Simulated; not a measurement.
The numbers below are computed, except where a source is named.
All-electron atom: Th6+ in [Hg] 6p(1/2: 2, 3/2: 2). Code: a radial shooting solver on a logarithmic mesh with Libxc functionals. Model: Dirac Kohn-Sham, relativistic LDA (MacDonald-Vosko exchange, VWN5 correlation), spin-unpolarised, spherical densities, finite nucleus; Fermi nuclear charge, rms radius 5.7848 fm.

Unscreened Slater integrals over Kohn-Sham orbitals (eV). Large and small components are both included.

integral          value
F0(6p3/2,6p3/2)  13.746
F2(6p3/2,6p3/2)  7.6035
F0(6p3/2,6p1/2)  14.355
G2(6p3/2,6p1/2)  7.5713
F0(6p3/2,6s1/2)  14.842
G1(6p3/2,6s1/2)  9.1134
F0(6p3/2,5d5/2)  16.540
F2(6p3/2,5d5/2)  5.8155
G1(6p3/2,5d5/2)  1.7503
G3(6p3/2,5d5/2)  1.7052
F0(6p1/2,6p1/2)  15.107
F0(6p1/2,6s1/2)  15.720
G1(6p1/2,6s1/2)  10.875
F0(6p1/2,5d5/2)  17.894
G3(6p1/2,5d5/2)  2.4507
F0(6s1/2,6s1/2)  16.447
F0(6s1/2,5d5/2)  19.140
G2(6s1/2,5d5/2)  3.6083
F0(5d5/2,5d5/2)  26.122
F2(5d5/2,5d5/2)  13.866
F4(5d5/2,5d5/2)  9.4381

Time and hardware: the run behind this needed 0.12 s of wall time on one thread (processor not recorded).
